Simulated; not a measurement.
Reactions of C$_{2}$H$_{6}$OSi, SMILES `CC[Si]O`.

Program: an electronic-structure code. Geometries: PBE0-D4/def2-TZVP. ΔE: electronic, gas phase. CCSD(T)/CBS is the MP2 limit (def2-TZVPP, def2-QZVPP) plus CCSD(T) − MP2 in def2-TZVPP, frozen cores. This one scheme is used for every species. Functionals use def2-TZVPP. def2 core potentials past Kr. For Sn outer-core shells are correlated without core-valence functions, which leaves a few kJ/mol of doubt a bond. Each species was taken in one conformer, which may not be the lowest.

```csv
reaction,CCSD(T)/CBS(def2) (kcal/mol)
`CC[Si]O` + HCl → `CC[Si]Cl` + H₂O,-0.7
`CC[Si]O` + CH₃OH → `CC[Si]OC` + H₂O,?
`CC[Si]O` + NH₃ → `N[Si]O` + `CC`,-28.5
`CC[Si]O` → `O[SiH]` + `C=C`,34.5
`CC[Si]O` + `[F][SnH3]` → `O[SiH]` + `C[CH2][SnH2][F]`,2.1
```

Question: Fill in the missing values. (Estimate.)

Answer: The calculation gave: `CC[Si]O` + CH₃OH → `CC[Si]OC` + H₂O: -0.3 kcal/mol.

Largest T1 diagnostic: 0.016, for `O[SiH]`.

Wall-clock times of runs on species here: PBE0-D4/def2-TZVP vibrational analysis (13 runs), 0.8 s to 2.6 min each. They ran on 2 to 4 threads of various AMD EPYC and Arm Neoverse processors (where recorded). Some shared hosts; development build.
